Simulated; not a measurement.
Total energies of [Ni(CN)4]2- (NiC4N4²⁻) from the program at PBE-D4/def2-TZVPD, gas phase (1 Eh = 27.2114 eV = 2625.5 kJ/mol). The reference geometry is relaxed at PBE-D4/def2-SVPD.

Cartesian coordinates in Å:
```
Ni 0.000 0.000 0.000
C -1.632 -0.896 -0.228
N -2.661 -1.460 -0.371
C -0.559 1.324 -1.204
N -0.910 2.159 -1.966
C 1.630 0.898 0.231
N 2.658 1.464 0.377
C 0.560 -1.326 1.202
N 0.914 -2.163 1.959
```

| state | geometry | energy (Eh) |
| --- | --- | --- |
| charge -2 singlet | reference | -1879.35051 |
| charge -1 doublet | reference | -1879.31245 |
| charge -1 doublet | relaxed at PBE-D4/def2-SVPD | -1879.31311 |
| charge -2 triplet | relaxed at PBE-D4/def2-SVPD | -1879.30155 |

A multiply charged anion in the gas phase is held together partly by the finite basis.

**Question.** Work out the vertical ionisation energy to the doublet.

**Answer.** E(charge -1 doublet) − E(charge -2 singlet) = -1879.31245 − (-1879.35051) = 0.03806 Eh = 1.04 eV. For comparison, −ε of the highest occupied level is -2.21 eV at this level, 3.25 eV less.

**Question.** How much does the charge -1 doublet relax, and what is the adiabatic ionisation energy?

**Answer.** Relaxation: -1879.31245 − (-1879.31311) = 0.00066 Eh = 0.02 eV. Adiabatic ionisation energy: 0.03740 Eh = 1.02 eV, without zero-point energy. 

**Question.** Which of the charge -2 states is lowest, and how far above it are the others?

**Answer.** The singlet. triplet: -1879.30155 − (-1879.35051) = 0.04896 Eh = 128.5 kJ/mol.

At PBE-D4/def2-TZVPD the highest occupied level of the charge -2 singlet lies above zero (up to 2.21 eV). By energy differences its removal costs 1.04 eV (vertical, to the charge -1 doublet, at PBE-D4/def2-TZVPD), and other spins of that charge weren't run; a positive level beside a positive removal energy at the same level points to self-interaction error. At PBE-D4/def2-TZVPD the highest occupied level of the charge -2 triplet lies above zero (up to 1.95 eV). It is a level of α spin, whose loss leaves a doublet; that state wasn't run at this geometry and level. The electron is either unbound and held by the finite basis, or the level is raised by self-interaction error.

Timing: 4 timed runs behind this (PBE-D4/def2-TZVPD single point; inputs of 9 atoms) took 7 to 66 s of wall time each, on 4 threads of Arm Neoverse V2. Launch command: `dft run in.yaml --threads 4 --pin off --events-out ev --progress --plain --max-ram 8704MiB`. The hosts were shared, so the times are rough. The program was a development build.
